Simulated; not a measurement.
Values are calculated unless marked as measured or tabulated.
Neutral oganesson, 118 electrons, occupied as [Rn] 5f14 6d10 7s1 7p6 7d1 (a chosen configuration; the ground configuration is not known). Level of theory: scalar-relativistic Kohn-Sham, r2SCAN, spin-polarised, spherical densities, finite nucleus; open shells are filled with parallel spins first (spin-orbit coupling, left out, can overturn this in heavy ions); meta-GGA in the generalised Kohn-Sham scheme; Fermi nuclear charge, rms radius 6.14 fm (estimated from 0.836 A^(1/3) + 0.57 fm) (a radial shooting solver on a logarithmic mesh with Libxc functionals).

Radial electron density D(r) = 4 pi r^2 rho(r):

| r (bohr) | D(r) (e/bohr) | spin D(r) |
|---|---|---|
| 0.0006063 | 61.27 | 0.00503 |
| 0.000862 | 84.38 | 0.00671 |
| 0.001226 | 112.3 | 0.00850 |
| 0.001743 | 143.2 | 0.0100 |
| 0.002478 | 172.2 | 0.0105 |
| 0.003524 | 191.7 | 0.00919 |
| 0.005011 | 193.4 | 0.00562 |
| 0.007124 | 176.3 | 0.00142 |
| 0.01013 | 158.0 | 0.00140 |
| 0.0144 | 171.1 | 0.0101 |
| 0.02048 | 222.9 | 0.0202 |
| 0.02912 | 252.3 | 0.0112 |
| 0.04141 | 213.8 | -0.00392 |
| 0.05888 | 208.6 | 0.0232 |
| 0.08372 | 253.4 | 0.0211 |
| 0.1181 | 196.5 | 0.00818 |
| 0.1679 | 188.5 | 0.0574 |
| 0.2388 | 171.3 | 0.000693 |
| 0.3395 | 86.85 | 0.121 |
| 0.4828 | 87.22 | -0.00854 |
| 0.6865 | 50.26 | 0.273 |
| 0.9761 | 28.40 | -0.0486 |
| 1.388 | 13.64 | 0.733 |
| 1.973 | 6.133 | 0.747 |
| 2.806 | 2.787 | 0.168 |
| 3.99 | 0.6899 | 0.0925 |
| 5.673 | 0.1589 | 0.118 |
| 8.067 | 0.09722 | 0.0966 |
| 11.47 | 0.04736 | 0.0474 |
| 16.31 | 0.009441 | 0.00944 |
| 23.19 | 0.0005060 | 0.000506 |

D(r) has 5 maxima, at r = 0.00434, 0.0282, 0.0837, 0.195, 0.446 bohr, and minima at 0.0110, 0.0506, 0.142, 0.365 bohr, inside which lie 1.76, 10.38, 30.17, 62.68 electrons.

Time and hardware: the run behind this took 0.39 s of wall time on one thread (processor not recorded).
